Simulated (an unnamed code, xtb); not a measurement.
Bond length: GFN2-xTB against PBE0 for 7 species with O–Si bonds (Å; each level at its own relaxed geometries; xtb for GFN2-xTB; the unnamed code for the rest; where no basis is named, def2-TZVP; DFT functionals carry a dispersion term only where D3 is named).

| species | quantity | GFN2-xTB |
|---|---|---|
| C2H8OSi, C[SiH](C)O (Cs), singlet | mean O–Si bond | 1.634 |
| C2H6OSi2 (SMILES C1=C[SiH2][SiH2]O1), singlet | mean O–Si bond | 1.662 |
| ClH5O2Si2 (SMILES O[Si](O)([SiH3])Cl), singlet | mean O–Si bond | 1.624 |
| H4O2Si3, bonds 4 H–Si, 4 O–Si, 1 Si–Si (C2v), singlet | mean O–Si bond | 1.645 |
| Cl2H4OSi2 (SMILES O[Si]([SiH3])(Cl)Cl), singlet | mean O–Si bond | 1.621 |
| C2H10OSi2 (SMILES C[SiH2]C[SiH2]O), singlet | mean O–Si bond | 1.626 |
| [C3H11OSi]+ (SMILES C[Si](C)(C)[OH2+]), singlet | mean O–Si bond | 2.093 |

### Question
Predict the sign and size of the difference between GFN2-xTB and PBE0 for these rows.

### Answer
Over these rows GFN2-xTB lies above PBE0 in 1 and below it in 6. Mean signed difference +0.013 Å (median -0.022), mean absolute 0.047 Å. Range: -0.033 (C2H6OSi2 (SMILES C1=C[SiH2][SiH2]O1), singlet) to +0.211 ([C3H11OSi]+ (SMILES C[Si](C)(C)[OH2+]), singlet); nearest: Cl2H4OSi2 (SMILES O[Si]([SiH3])(Cl)Cl), singlet.

| species | quantity | GFN2-xTB | PBE | PBE0 | GFN2-xTB − PBE0 |
|---|---|---|---|---|---|
| C2H6OSi2 (SMILES C1=C[SiH2][SiH2]O1), singlet | mean O–Si bond | 1.662 | 1.718 | 1.695 | -0.033 |
| H4O2Si3, bonds 4 H–Si, 4 O–Si, 1 Si–Si (C2v), singlet | mean O–Si bond | 1.645 | 1.689 | 1.669 | -0.024 |
| C2H10OSi2 (SMILES C[SiH2]C[SiH2]O), singlet | mean O–Si bond | 1.626 | 1.669 | 1.650 | -0.024 |
| C2H8OSi, C[SiH](C)O (Cs), singlet | mean O–Si bond | 1.634 | 1.675 | 1.656 | -0.022 |
| ClH5O2Si2 (SMILES O[Si](O)([SiH3])Cl), singlet | mean O–Si bond | 1.624 | 1.652 | 1.633 | -0.009 |
| Cl2H4OSi2 (SMILES O[Si]([SiH3])(Cl)Cl), singlet | mean O–Si bond | 1.621 | 1.647 | 1.628 | -0.007 |
| [C3H11OSi]+ (SMILES C[Si](C)(C)[OH2+]), singlet | mean O–Si bond | 2.093 | 1.916 | 1.881 | +0.211 |

PBE0 is itself an approximate functional, so these are differences between two approximations. How the rows were picked: each rests on the lowest structure that PBE0 found for a species, here main-group singlets alone whose bonds of this kind lie within 0.06 Å of each other, and only if it has the bonds drawn (isomer and cluster sets apart). 73 such values of this class stand on points that pass the checks (modes over 15 cm⁻¹, clear bonding, no singlet with degenerate open orbitals and, where defined, T1 under 0.022 for singlets or 0.03 for open shells and <S²> within 0.1 of the pure value); species with a large T1 in CCSD(T) are not taken. For 29 of them GFN2-xTB reaches like points (same bonds, angles within 12°, torsions within 30°, angle sums at three-coordinate atoms within 8°) that pass too; the other 44 are left out, so the spread may be understated. These 7, one a species, are a random draw from those not tabulated elsewhere. Differences are taken before rounding.
